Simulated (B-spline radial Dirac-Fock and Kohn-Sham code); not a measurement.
# Radiative decay of the 2p1/2 hole in Sg³⁺

System: Sg³⁺ in the configuration [Rn] 5f14 6d3 (predicted ground configuration).

Method: independent-particle radiative and Coulomb Auger rates from relativistic LDA hole-state orbitals, with Dirac-Fock energies. Computed with a radial finite-basis atomic code.

```tsv
line	multipole	energy (eV)	width (meV)	share (%)
L2-L3	M1	7869.1	2.63	0.0306
Lη (L2-M1)	E1	23058.2	188	2.19
L2-M3	E2	25426.6	12.3	0.143
Lβ1 (L2-M4)	E1	26150.7	6300	73.3
Lγ5 (L2-N1)	E1	29341.2	54.1	0.630
L2-N3	E2	30097.6	4.13	0.0480
Lγ1 (L2-N4)	E1	30447.1	1600	18.6
L2-N6	E2	30998.7	13.9	0.161
L2-O1	E1	31184.5	15.8	0.184
Lγ6 (L2-O4)	E1	31568.4	379	4.41
L2-P1	E1	31692.3	3.48	0.0405
L2-O6	E2	31756.0	2.60	0.0303
L2-P4	E1	31788.3	12.4	0.144
```

The listed lines hold 100.0 % of the radiative rate. The radiative width is 8.59 eV in the length form and 8.84 eV in the velocity form; the two differ because the transition energies are not eigenvalue differences of the potential that gave the orbitals.
